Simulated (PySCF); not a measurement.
**Two-component Hartree-Fock for Fr⁴²⁺ (francium, charge +42)**

Start: [Kr] 4d9; 4d3/2 filled at m_j = -3/2, -1/2, +1/2, +3/2; 4d5/2 filled at m_j = -3/2, -1/2, +1/2, +3/2, +5/2. Calculated with PySCF 2.14 in an even-tempered Gaussian basis (16 s from 5.3 bohr⁻², ratio 2.8; 14 p from 6.9 bohr⁻², ratio 2.8; 9 d from 6.9 bohr⁻², ratio 2.8; 3 f from 31 bohr⁻², ratio 3): generalised Hartree-Fock with the X2C-1e Hamiltonian and a Gaussian nucleus; one run each with spin-orbit coupling (SO) switched off, then screened by Boettger's factors.

| spinor shell | electrons | ε, spin-free (eV) | ε, screened SO (eV) | weight of nominal j (screened SO) | rms radius, screened SO (bohr) |
| --- | --- | --- | --- | --- | --- |
| 1s1/2 | 2 | -103590.4 | -103535.1 | 1.000 | 0.0166 |
| 2s1/2 | 2 | -20639.8 | -20622.2 | 1.000 | 0.0673 |
| 2p1/2 | 2 | -17768.9 | -19894.0 | 1.000 | 0.0566 |
| 2p3/2 | 4 | -17768.9 | -16981.0 | 1.000 | 0.0655 |
| 3s1/2 | 2 | -6544.3 | -6538.6 | 1.000 | 0.170 |
| 3p1/2 | 2 | -5719.6 | -6212.5 | 1.000 | 0.162 |
| 3p3/2 | 4 | -5719.6 | -5531.7 | 1.000 | 0.179 |
| 3d3/2 | 4 | -4933.0 | -5016.6 | 1.000 | 0.156 |
| 3d5/2 | 6 | -4933.0 | -4873.5 | 1.000 | 0.160 |
| 4s1/2 | 2 | -2817.0 | -2815.0 | 1.000 | 0.352 |
| 4p1/2 | 2 | -2513.0 | -2668.6 | 1.000 | 0.352 |
| 4p3/2 | 4 | -2513.0 | -2452.3 | 1.000 | 0.385 |
| 4d3/2 | 4 | -2203.0 | -2228.3 | 0.998 | 0.369 |
| 4d5/2 | 5 | -2203.0 | -2184.8 | 0.998 | 0.377 |

```json
{"quantity": "E (hartree)", "spin-free": "-23137.49312", "screened SO": "-23195.18830"}
{"quantity": "M_J", "spin-free": "5/2", "screened SO": "5/2"}
{"quantity": "⟨J²⟩", "spin-free": "8.750", "screened SO": "8.750"}
{"quantity": "⟨L²⟩", "spin-free": "6.000", "screened SO": "6.178"}
{"quantity": "⟨S²⟩", "spin-free": "0.750", "screened SO": "0.928"}
```

Each row is a mean over spinors that exchange with the open shell spreads, by up to 17.498 eV (4p3/2).

Breit and QED terms are absent; they matter most for the inner s and p1/2 levels.

Densities and radii are taken from the X2C orbitals without a picture-change correction, which distorts them close to the nucleus.

Without spin-orbit coupling the j labels of p, d and f shells carry no meaning; the spin-free column gives the mean over the occupied spinors of each nl shell.

Timing: the PySCF run behind this needed 6.1 s on one thread of Arm Neoverse V2. The host was shared with other jobs. Work shared with other runs, such as the integrals, isn't counted.
